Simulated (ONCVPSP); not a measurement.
## Be (Z = 4): ONCV pseudisation with PBEsol, scalar-relativistic reference atom.

beryllium (Be), optimised norm-conserving Vanderbilt (ONCV), made with ONCVPSP 4.0.1 (PBEsol, scalar-relativistic). Core none, reference 1s2 2s1.75 2p0.25. Waves: 1s+2s: rc 0.95 bohr, ncon 3, nbas 8, qcut 16.3 1/bohr, 3 projectors, debl 3.4 Ha; 2p: rc 3.95 bohr, ncon 4, nbas 8, qcut 2.9 1/bohr, 1 projector. Local part: polynomial inside 0.65 bohr (lpopt 5, dvloc0 0 Ha). Core correction: none.

Problem. Estimate the cutoffs (Ha) at which the residual kinetic energy of the hardest occupied pseudo-wave falls to 1 and 0.1 mHa per electron.

Solution. 79 Ha and 94 Ha.

Problem. Does the potential have ghost states?

Solution. No bound ghost flagged; GHOST(+) flagged for p at 9.1 eV.

Problem. Which valence shell sets the plane-wave cutoff?

Solution. 1s: 79 Ha for 1 mHa per electron, against 64 Ha for 2s.

Problem. Tests: 1s2 2s2 2p0; 1s2 2s1 2p0; 1s2 2s0 2p0; 1s2 2s1.5 2p0. Which has the largest error in its energy relative to the reference configuration, and how large is it?

Solution. 1s2 2s0 2p0, with +62 meV (all-electron minus pseudo) on +26.29 eV.

Time and hardware: the ONCVPSP run behind this took 3.9 s of wall time on one thread (processor not recorded).
